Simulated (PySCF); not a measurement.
Molecule: `C[C@@H]1CCC(=S)[C@H]1Cl`, C₆H₉ClS.

Geometry (Å), atoms numbered from 1 in this order:
```xyz
17

C    -1.477    0.374    1.020
C    -0.775    0.430   -0.335
C    -0.331   -0.960   -0.816
C     1.008   -1.209   -0.115
C     1.529    0.145    0.243
S     2.908    0.458    1.027
C     0.549    1.180   -0.210
Cl    1.103    1.734   -1.836
H    -0.829   -0.067    1.774
H    -1.752    1.374    1.349
H    -2.382   -0.223    0.947
H    -1.433    0.911   -1.061
H    -0.187   -0.940   -1.897
H    -1.069   -1.724   -0.581
H     1.723   -1.747   -0.739
H     0.887   -1.795    0.800
H     0.521    2.069    0.420
```

Frames of a GFN2-xTB Langevin trajectory at 300 K; GIAO PBE0/pcSseg-1 shieldings in PySCF 2.14, gas phase, non-relativistic; equivalent atoms averaged within each frame.

Shifts are taken against calculated references (same method and geometry level): ¹³C (186.93 ppm), ¹H (31.72 ppm) against TMS; ³³S (503.73 ppm) against CS2; HCl for ³⁵Cl (949.78 ppm). The references are static minima.

**Question.** How do the shifts (ppm) fluctuate along the trajectory?

**Answer.** 
```tsv
time (fs)	C5	C7	C4	C2	C3	C1	S6	Cl8	H17	H13
250	283.6	75.1	54.9	53.7	35.7	19.3	1014	222	4.62	3.53
425	290.2	76.2	50.0	44.4	35.8	19.3	1104	217	4.24	3.39
625	294.6	79.6	56.9	52.4	39.9	21.6	1054	193	4.69	4.76
800	291.3	71.5	58.4	48.7	31.2	20.5	1075	315	3.30	1.27
1000	276.8	81.1	49.9	38.9	36.3	27.7	997	241	5.06	2.44
mean of frames	287.3	76.7	54.0	47.6	35.8	21.7	1049	238	4.38	3.08
standard deviation	7.1	3.8	3.9	6.1	3.1	3.5	44	47	0.67	1.30
```

5 frames give an uncertainty of the mean of about the standard deviation over 2.2 at best, since frames this close in time may not be independent; classical motion lacks zero-point vibration, and the reference would need the same averaging.

Timing: 5 timed runs behind this (PBE0/pcSseg-1 NMR shielding; inputs of 17 atoms) took 30 to 42 s of wall time each (median 31 s), on one thread of Intel Xeon Platinum 8488C. The hosts were shared with other jobs.
